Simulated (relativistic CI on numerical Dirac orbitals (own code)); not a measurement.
**Energy levels of Mt⁵⁵⁺**

Method of calculation: Dirac-Coulomb-Breit CI, orbitals from a KLI potential per configuration, model QED (radiative potential, 1s self-energy scaled to tabulated hydrogen-like ionisation energies), unscaled Slater integrals (own radial code, finite nucleus).

Configuration list (outside the closed core [Ar] 3d10 4p6): 4s2 4d10 4f8, 4s2 4d9 4f9, 4s2 4d8 4f10, 4s2 4d10 4f7 5s, 4s2 4d10 4f6 5s2, 4s 4d10 4f9, 4s2 4d10 4f7 6s, 4d10 4f10, 4s2 4d10 4f7 7s, 4s 4d10 4f7 5s2. Levels of other configurations are missing.

The lowest level is 4s2 4d10 4f8 5G_6, with 29 % of that term; Hund's rules for 4s2 4d10 4f8 give 7F with J = 6, of which the calculation keeps J, while another term leads.

```
No.  Configuration  Term   J   E (eV)   %   jj configuration (%)
  1   4s2 4d10 4f8    5G   6   0.0000  29           4f7/2^2 (94)
  2   4s2 4d10 4f8    3F   4   1.8552  27           4f7/2^2 (96)
  3   4s2 4d10 4f8    3P   2   8.8595  24           4f7/2^2 (92)
  4   4s2 4d10 4f8    3P   0  18.9323  48           4f7/2^2 (79)
  5   4s2 4d10 4f8    7F   5  29.1284  31   4f5/2^5 4f7/2^3 (94)
  6   4s2 4d10 4f8    7F   6  29.6659  32   4f5/2^5 4f7/2^3 (91)
  7   4s2 4d10 4f8    5D   3  31.2506  22   4f5/2^5 4f7/2^3 (94)
  8   4s2 4d10 4f8    5D   4  34.1221  30   4f5/2^5 4f7/2^3 (93)
  9   4s2 4d10 4f8    3M  10  35.0772  41   4f5/2^5 4f7/2^3 (98)
 10   4s2 4d10 4f8    5D   1  35.5267  38   4f5/2^5 4f7/2^3 (91)
 11   4s2 4d10 4f8    3I   7  35.8228  29   4f5/2^5 4f7/2^3 (99)
 12   4s2 4d10 4f8    3K   8  38.3789  35   4f5/2^5 4f7/2^3 (97)
 13   4s2 4d10 4f8    3G   5  38.8350  24   4f5/2^5 4f7/2^3 (97)
 14   4s2 4d10 4f8    3L   9  39.6456  32   4f5/2^5 4f7/2^3 (97)
 15   4s2 4d10 4f8    3H   6  40.7600  32   4f5/2^5 4f7/2^3 (97)
 16   4s2 4d10 4f8    3H   5  40.7686  25   4f5/2^5 4f7/2^3 (98)
 17   4s2 4d10 4f8    3F   3  40.8194  21   4f5/2^5 4f7/2^3 (96)
 18   4s2 4d10 4f8    3F   2  42.7505  38   4f5/2^5 4f7/2^3 (92)
 19   4s2 4d10 4f8    3I   7  42.7760  31   4f5/2^5 4f7/2^3 (98)
 20   4s2 4d10 4f8    3P   2  45.7640  28   4f5/2^5 4f7/2^3 (89)
 21   4s2 4d10 4f8    5D   3  46.7748  26   4f5/2^5 4f7/2^3 (94)
 22   4s2 4d10 4f8    3F   4  46.9989  23   4f5/2^5 4f7/2^3 (91)
 23   4s2 4d10 4f8    3H   6  47.3914  26   4f5/2^5 4f7/2^3 (93)
 24   4s2 4d10 4f8    3H   4  47.8245  26   4f5/2^5 4f7/2^3 (93)
 25   4s2 4d10 4f8    3K   8  48.2756  35   4f5/2^5 4f7/2^3 (95)
 26   4s2 4d10 4f8    3F   2  48.6120  30   4f5/2^5 4f7/2^3 (89)
 27   4s2 4d10 4f8    3P   0  50.3887  46   4f5/2^5 4f7/2^3 (70)
 28   4s2 4d10 4f8    3H   5  50.7991  23   4f5/2^5 4f7/2^3 (92)
 29   4s2 4d10 4f8    3P   1  52.5305  30   4f5/2^5 4f7/2^3 (92)
 30   4s2 4d10 4f8    3I   7  52.8481  33   4f5/2^5 4f7/2^3 (96)
 31   4s2 4d10 4f8    3F   3  55.3119  34   4f5/2^5 4f7/2^3 (93)
 32   4s2 4d10 4f8    3D   1  57.8965  55   4f5/2^5 4f7/2^3 (92)
 33   4s2 4d10 4f8    3I   6  58.2052  26   4f5/2^5 4f7/2^3 (83)
 34   4s2 4d10 4f8    3H   4  59.8656  21   4f5/2^5 4f7/2^3 (72)
 35   4s2 4d10 4f8    7F   4  61.3953  36   4f5/2^4 4f7/2^4 (76)
 36   4s2 4d10 4f8    3F   2  62.5639  30   4f5/2^5 4f7/2^3 (66)
 37   4s2 4d10 4f8    3G   4  63.1941  34   4f5/2^5 4f7/2^3 (86)
 38   4s2 4d10 4f8    7F   6  63.3073  30   4f5/2^4 4f7/2^4 (91)
 39   4s2 4d10 4f8    7F   2  63.6576  29   4f5/2^4 4f7/2^4 (75)
 40   4s2 4d10 4f8    3G   3  64.1786  30   4f5/2^5 4f7/2^3 (85)
 41   4s2 4d10 4f8    7F   5  64.2411  40   4f5/2^4 4f7/2^4 (86)
 42   4s2 4d10 4f8    3H   5  65.1992  29   4f5/2^5 4f7/2^3 (85)
 43   4s2 4d10 4f8    7F   0  65.3181  44   4f5/2^4 4f7/2^4 (90)
 44   4s2 4d10 4f8    5H   7  67.1350  42   4f5/2^4 4f7/2^4 (98)
 45   4s2 4d10 4f8    5L  10  67.7387  43   4f5/2^4 4f7/2^4 (98)
 46   4s2 4d10 4f8    5L   9  68.2457  52   4f5/2^4 4f7/2^4 (96)
 47   4s2 4d10 4f8    5D   3  68.8665  20   4f5/2^4 4f7/2^4 (90)
 48   4s2 4d10 4f8    5L   8  68.9001  41   4f5/2^4 4f7/2^4 (97)
 49   4s2 4d10 4f8    5I   4  70.0382  26   4f5/2^4 4f7/2^4 (95)
 50   4s2 4d10 4f8    5H   6  70.3683  41   4f5/2^4 4f7/2^4 (97)
 51   4s2 4d10 4f8    3O  12  71.4236  63  4f5/2^4 4f7/2^4 (100)
 52   4s2 4d10 4f8    3N  11  71.5954  55  4f5/2^4 4f7/2^4 (100)
 53   4s2 4d10 4f8    5F   5  71.8355  20   4f5/2^4 4f7/2^4 (97)
 54   4s2 4d10 4f8    5I   8  72.6570  29   4f5/2^4 4f7/2^4 (98)
 55   4s2 4d10 4f8    5H   4  72.8602  20   4f5/2^4 4f7/2^4 (92)
 56   4s2 4d10 4f8    5K   9  72.8690  43   4f5/2^4 4f7/2^4 (99)
 57   4s2 4d10 4f8    5G   6  73.6034  23   4f5/2^4 4f7/2^4 (97)
 58   4s2 4d10 4f8    5I   7  73.8058  38   4f5/2^4 4f7/2^4 (97)
 59   4s2 4d10 4f8    5G   2  74.0909  37   4f5/2^4 4f7/2^4 (94)
 60   4s2 4d10 4f8    5H   3  74.1702  29   4f5/2^4 4f7/2^4 (95)
 61   4s2 4d10 4f8    3M  10  75.1420  71  4f5/2^4 4f7/2^4 (100)
 62   4s2 4d10 4f8    5I   5  75.1767  25   4f5/2^4 4f7/2^4 (96)
 63   4s2 4d10 4f8    5D   1  75.2465  34   4f5/2^4 4f7/2^4 (89)
 64   4s2 4d10 4f8    5G   4  76.1738  24   4f5/2^4 4f7/2^4 (97)
 65   4s2 4d10 4f8    5F   1  76.3654  30   4f5/2^4 4f7/2^4 (89)
 66   4s2 4d10 4f8    5H   7  76.9497  35   4f5/2^4 4f7/2^4 (98)
 67   4s2 4d10 4f8    5P   3  76.9993  23   4f5/2^4 4f7/2^4 (92)
 68   4s2 4d10 4f8    3K   8  77.1463  44   4f5/2^4 4f7/2^4 (99)
 69   4s2 4d10 4f8    3I   6  77.7354  22   4f5/2^4 4f7/2^4 (95)
 70   4s2 4d10 4f8    5F   2  78.0222  25   4f5/2^4 4f7/2^4 (94)
```

Energies count from the lowest computed level. Filled j subshells are mostly left out of the jj labels.

The mean weight of the leading LS term, summed over parents, in these 70 levels is 33 %, and that of the leading jj configuration (from the same eigenvectors) 92 %, so jj coupling describes them better and the LS labels are nominal.

At this charge energies of transitions that change n are usually good to better than 1 %, and those within a shell (Δn = 0) to a few per cent.

LS names give the leading component of a level, which can be under half, so a name can repeat, a term be missing and a line seem to break the LS rules.

Run time: the run behind this took 17 s (wall time) on one thread (processor not recorded).
